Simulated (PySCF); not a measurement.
Compound: C6H12O.
Numbering: `[CH2:1]=[CH:2][O:3][CH2:4][CH2:5][CH2:6][CH3:7]` (hydrogens: H8, H9 on C1; H10 on C2; H11, H12 on C4; H13, H14 on C5; H15, H16 on C6; H17, H18, H19 on C7)

Structure optimised with GFN2-xTB, isolated species.

(1) List the bond lengths, angles and torsions at this level.

## Answers

(1) 
| bond | length (Å) | order |
| --- | --- | --- |
| C1=C2 | 1.324 | double |
| C2–O3 | 1.351 | single |
| O3–C4 | 1.414 | single |
| C4–C5 | 1.524 | single |
| C5–C6 | 1.526 | single |
| C6–C7 | 1.523 | single |
| C1–H8 | 1.075 | single |
| C1–H9 | 1.073 | single |
| C2–H10 | 1.082 | single |
| C4–H11, C4–H12 | 1.099 | single |
| C5–H13, C5–H14 | 1.091 | single |
| C6–H15, C6–H16 | 1.092 | single |
| C7–H17, C7–H18, C7–H19 | 1.088 | single |

Bonds in one row agree within 0.01 Å and their mean is given. Orders are formal, as drawn. A selection of angles:
| angle | degrees |
| --- | --- |
| C2–C1–H8 | 123.5 |
| C2–C1–H9 | 119.9 |
| H8–C1–H9 | 116.6 |
| C1–C2–O3 | 128.9 |
| C1–C2–H10 | 121.8 |
| O3–C2–H10 | 109.3 |
| C2–O3–C4 | 117.7 |
| O3–C4–C5 | 108.1 |
| O3–C4–H11 | 109.9 |
| C5–C4–H11 | 110.3 |
| H11–C4–H12 | 108.3 |
| C4–C5–C6 | 111.8 |
| C4–C5–H13 | 108.6 |
| C6–C5–H13 | 110.0 |
| H13–C5–H14 | 107.7 |
| C5–C6–C7 | 111.7 |
| C5–C6–H15 | 109.3 |
| C7–C6–H15 | 109.4 |
| H15–C6–H16 | 107.7 |
| C6–C7–H17 | 110.5 |
| H17–C7–H18 | 108.4 |

Torsions: C1–C2–O3–C4 0° (synperiplanar); C2–O3–C4–C5 180° (antiperiplanar); O3–C4–C5–C6 180° (antiperiplanar); C4–C5–C6–C7 180° (antiperiplanar).

The C–O distances run from 1.351 Å (C2–O3, drawn single) to 1.414 Å (O3–C4, drawn single), a spread of 0.063 Å. The 7 heavy atoms lie in one plane (0.001 Å rms). Of the pairs four or more bonds apart, C4···H8 is among the closest relative to their van der Waals radii: 2.64 Å, 91 % of the sum of Bondi's values. The C–C distances run from 1.324 Å (C1=C2, drawn double) to 1.526 Å (C5–C6, drawn single), a spread of 0.202 Å.

Point group: Cs (tolerance 0.08 Å). No frequency check. One conformer, not necessarily the lowest.

These are computed values.

Time and hardware: the B3LYP/pcJ-1 indirect spin-spin coupling run behind this (19 atoms in its input) took 92 s (wall time) on one thread (processor not recorded).
